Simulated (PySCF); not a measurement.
# Ionisation energy of Rn⁷⁵⁺ by level of theory

Rn⁷⁵⁺ [Ne] 3s1 [3s1/2^1, M_J = 1/2] → Rn⁷⁶⁺ [Ne], as a difference of total energies. Calculation: PySCF 2.14, in an uncontracted even-tempered set (17 s from 29 bohr⁻², ratio 2.4; 14 p from 38 bohr⁻², ratio 2.4; 4 d from 120 bohr⁻², ratio 2.6; 4 f from 180 bohr⁻², ratio 2.6); the two-component X2C-1e Hamiltonian. Correlated levels: 1s2 frozen; the 44 highest virtual spinors dropped. "Screened" scales the spin-orbit matrix elements by Boettger's factors to mimic the two-electron term; Breit and QED terms are absent.

```tsv
method	ionisation energy (eV)
GHF (spin-free)	10298.8
GMP2 (spin-free)	10299.7
GHF (screened spin-orbit)	10297.1
GMP2 (screened spin-orbit)	10298.0
```

Breit and QED terms and the two-electron picture change are absent.

For comparison: 10290 ± 100 eV (theoretical estimate listed by NIST; NIST Atomic Spectra Database, ionization energies).
